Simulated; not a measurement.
Numerical settings for the astatine ion At3+, [Hg] 6p2. All-electron calculation, Dirac Kohn-Sham, LDA (Slater exchange, Perdew-Wang correlation), spin-unpolarised, spherical densities, point nucleus; open shells fill j = l - 1/2 first. Program: a radial shooting solver on a logarithmic mesh with Libxc functionals. The defaults (mesh step 0.008 in ln r, mesh end at 40 bohr or more with all orbitals vanishing there, Anderson mixing 0.5 over 9 steps, residual threshold near 1e-9 with the energy settled to 1e-9 hartree or 1e-11 of itself, here a cap of 98 iterations) give E = -22913.649 hartree and 6p1/2 at -35.136 eV in 14 iterations. Run on one thread of a shared host, so times are rough (Arm Neoverse N1): 0.24 s of CPU time, 0.24 s wall, 14 iterations on 2546 mesh points. Changes against that run (0 stands for a change within the tolerance of the run):

setting                    iterations  converged  E (mhartree)  e(6p1/2) (meV)  CPU (s)
mesh step in ln r 0.05             14        yes        +0.376         +0.0273     0.06
mesh step in ln r 0.03             14        yes       +0.0173               0     0.08
mesh step in ln r 0.003            14        yes             0               0     0.61
mesh end (bohr) 20                 14        yes             0               0     0.24
mesh end (bohr) 3                  14        yes          +890       +1.09e+04     0.22
residual threshold 0.01             9        yes             0           +2.29     0.19
residual threshold 0.1              9        yes             0           +2.29     0.19
mixing 1.5                         14        yes             0               0     0.24
linear mixing, mixing 0.2          87        yes             0               0     0.98
linear mixing, mixing 0.8          60        yes             0               0      0.8
mixing history 20                  21        yes             0               0     0.31
iteration cap 5                     5         no        +0.138           +25.7      0.1

Settings that end as converged yet miss the energy by more than 1 mhartree: mesh end (bohr) 3 (+0.89 hartree). A mesh that ends early acts as a hard wall.
